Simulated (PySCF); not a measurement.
A mixed set of molecules. Method used: TDDFT PBE0/def2-SVPD, vertical, gas phase, core orbitals frozen in the response (PySCF 2.14.0, density-fitted response routines). Geometries: GFN2-xTB; one conformer of each isolated species. Triplets are in the Tamm–Dancoff approximation.

Problem. Rank by computed HOMO energy, highest first.
A. `Cc1cc([SiH3])nnn1`
B. `CP1C=C1C(F)(F)F`
C. `[SiH3][C@H]1C[C@H](Cl)C1`
D. `Clc1nnc(C2CC2)o1`
E. `FC(F)(F)[SiH]([SiH3])[SiH3]`
F. `Cl[SiH2]CC1CC1`

Solution. A (-6.90 eV), B (-7.31 eV), D (-7.49 eV), F (-7.76 eV), C (-8.10 eV), E (-8.84 eV).

| SMILES | HOMO (eV) | LUMO (eV) | first f ≥ 0.01 (nm) | S1 (eV) | gap (eV) | f (S1) | S1 mainly |
| --- | --- | --- | --- | --- | --- | --- | --- |
| Cc1cc([SiH3])nnn1 | -6.90 | -1.87 | – | 3.34 | 5.03 | 0.004 | H→L (94%) |
| CP1C=C1C(F)(F)F | -7.31 | -1.32 | 221 | 4.68 | 5.98 | 0.007 | H→L (96%) |
| Clc1nnc(C2CC2)o1 | -7.49 | -0.73 | 208 | 5.66 | 6.75 | 0.000 | H-1→L (99%) |
| Cl[SiH2]CC1CC1 | -7.76 | 0.31 | 169 | 6.90 | 8.07 | 0.004 | H→L (96%) |
| [SiH3][C@H]1C[C@H](Cl)C1 | -8.10 | 0.21 | 161 | 7.05 | 8.32 | 0.005 | H→L (59%) |
| FC(F)(F)[SiH]([SiH3])[SiH3] | -8.84 | -1.15 | 186 | 6.67 | 7.69 | 0.185 | H→L (78%) |

H and L stand for HOMO and LUMO; a dash means that no computed state gives the value.

- `Cc1cc([SiH3])nnn1`: Löwdin shares by element: HOMO nitrogen 85%, carbon 5% or more; LUMO carbon 39% or more, nitrogen 38% or more (atoms not listed hold the other 23%).
- `CP1C=C1C(F)(F)F`: Löwdin shares by element: HOMO phosphorus 48%, carbon 45% or more; LUMO carbon 76% or more, hydrogen 6% or more (atoms not listed hold the other 18%).
- `Clc1nnc(C2CC2)o1`: Löwdin shares by element: HOMO nitrogen 33%, carbon 15% or more, chlorine 15% (atoms not listed hold the other 38%); LUMO carbon 39% or more, oxygen 17%, nitrogen 13% or more (atoms not listed hold the other 31%).
- `Cl[SiH2]CC1CC1`: Löwdin shares by element: HOMO carbon 57% or more, silicon 11% (atoms not listed hold the other 32%); LUMO silicon 31%, chlorine 29%, hydrogen 22% or more (atoms not listed hold the other 18%).
- `[SiH3][C@H]1C[C@H](Cl)C1`: Löwdin shares by element: HOMO chlorine 49%, carbon 22% or more, silicon 7% (atoms not listed hold the other 22%); LUMO silicon 25%, chlorine 12%, carbon 7% or more, hydrogen 7% or more (atoms not listed hold the other 50%).
- `FC(F)(F)[SiH]([SiH3])[SiH3]`: Löwdin shares by element: HOMO silicon 74%, hydrogen 4% or more (atoms not listed hold the other 22%); LUMO silicon 72%, hydrogen 8% or more (atoms not listed hold the other 20%).

Cost: 6 timed runs behind this (TDDFT PBE0/def2-SVPD; inputs of 12 to 15 atoms) took 25 s to 1.8 min of wall time each (median 33 s), on one thread of various Arm Neoverse and Intel Xeon processors (where recorded). Some hosts were shared, so the times are rough.
